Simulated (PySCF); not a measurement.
Trends in electronic spectra. Level of theory: TDDFT PBE0/def2-SVPD, vertical, gas phase, core orbitals frozen in the response (PySCF 2.14.0, density-fitted response routines). Geometries: PBE0-D3(BJ)/def2-SVP; one conformer of each isolated species. Triplets are in the Tamm–Dancoff approximation.

Task: Rank by computed S1–T1 gap, lowest first.
A. `CS/C(C)=C/C(C)=O`
B. `[CH3][Zn][C](C)(C)C`
C. `N#CC1=CC=CC(F)=C1`
D. `[NH3]->[Cu][N]=C=S`

Result: D (0.05 eV), B (0.30 eV), A (0.68 eV), C (1.35 eV).

```csv
SMILES,S1−T1 (eV),S1 (eV),T1 (eV),S1 mainly,T1 mainly,f(S1)
[NH3]->[Cu][N]=C=S,0.05,3.66,3.61,H-1/H→L (98%),H-1/H→L (≥96%),0.001
[CH3][Zn][C](C)(C)C,0.30,5.10,4.80,H→L/L+1 (97%),H→L+2 (66%),0.005
CS/C(C)=C/C(C)=O,0.68,3.76,3.08,H-1→L (97%),H→L (93%),0.000
N#Cc1cccc(F)c1,1.35,5.04,3.70,H→L (56%),H→L (56%),0.037
```

H and L stand for HOMO and LUMO. A slash joins orbitals within 0.01 eV of each other, whose weights are summed (≥ marks a lower bound). For `CS/C(C)=C/C(C)=O` the leading configurations of S1 and T1 differ. Singlets come from full response and triplets from the Tamm–Dancoff approximation.

Cost: 4 timed runs behind this (TDDFT PBE0/def2-SVPD; inputs of 8 to 18 atoms) took 35 s to 3.2 min of wall time each, on one thread of Arm Neoverse N1 or Arm Neoverse V1 (where recorded). Some hosts were shared, so the times are rough.
